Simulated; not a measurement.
Reactions of CH4ClFOSi, SMILES `O[SiH](Cl)CF`.

Program: an electronic-structure code. Geometries: PBE0-D4/def2-TZVP. ΔE: electronic, gas phase. CCSD(T)/CBS adds triple-zeta CCSD(T) − MP2 to the extrapolated MP2 energy (def2 sets, frozen cores). This one scheme is used for every species, atoms too. DFT in def2-TZVPP. No spin–orbit coupling; open shells (•) take unrestricted orbitals. Spin–orbit coupling would lower the free atoms: a little for C, Cl, F, O, Si. One conformer a species, not always the lowest.

| reaction | CCSD(T)/CBS(def2) (kJ/mol) |
| --- | --- |
| `O[SiH](Cl)CF` → `CF` + `O[Si]Cl` | ? |
| `O[SiH](Cl)CF` → `FCCl` + `O[SiH]` | 336 |
| `O[SiH](Cl)CF` + H₂O → `O[SiH](O)CF` + HCl | 1 |
| `O[SiH](Cl)CF` + SiH₄ → `FC[SiH]([SiH3])Cl` + H₂O | ? |
| `O[SiH](Cl)CF` → `[CH2]F`• + `O[SiH]Cl`• | 377 |
| `O[SiH](Cl)CF` + H₂S → `FC[SiH](S)Cl` + H₂O | 43 |
| `O[SiH](Cl)CF` + `C=O` → `O=C[SiH](O)CF` + HCl | 121 |
| `O[SiH](Cl)CF` → `[CH2][SiH](O)Cl`• + F• | 448 |
| `O[SiH](Cl)CF` + NH₃ → `N[SiH](O)Cl` + `CF` | ? |
| `O[SiH](Cl)CF` → C• + Cl• + F• + 4 H• + O• + Si• | 3300 |

Fill in the missing values. (An estimate is asked.)

The program gave: `O[SiH](Cl)CF` → `CF` + `O[Si]Cl`: +118.6 kJ/mol; `O[SiH](Cl)CF` + SiH₄ → `FC[SiH]([SiH3])Cl` + H₂O: +103.6 kJ/mol; `O[SiH](Cl)CF` + NH₃ → `N[SiH](O)Cl` + `CF`: -86.5 kJ/mol.

Largest T1 diagnostic: 0.016, for `O[SiH]`.

Wall times of runs on species here (2 to 11 atoms): PBE0-D4/def2-TZVPP single point (19 runs), 0.2 to 4.1 s each; PBE0-D4/def2-TZVP vibrational analysis (14 runs), 0.8 s to 2.2 min each. They ran on 2 to 4 threads of various AMD EPYC, Arm Neoverse and Intel Xeon processors (where recorded). Some hosts were shared with other jobs. The program was a development build.
